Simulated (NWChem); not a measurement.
```tsv
	SMILES	formula	geometry optimised at
A	[SiH2](O)O	SiH4O2	PBE0/def2-SVP
B	[O]=[Ta]([OH])([OH])[OH]	TaH3O4	PBE0/def2-SVP
C	F[SiH](F)F	SiHF3	PBE0/def2-SVP
D	[NH2][Sn][SiH3]	SnSiNH5, singlet	PBE-D3(BJ)/def2-SVP
```

Task: Rank by dipole moment, lowest first, as NWChem gives it at B3LYP/def2-SVP; def2 core potentials past Kr. Flexible species stand in one conformer each, which need not be the lowest.

Result: B (0.17 D), A (1.06 D), C (1.45 D), D (1.87 D)
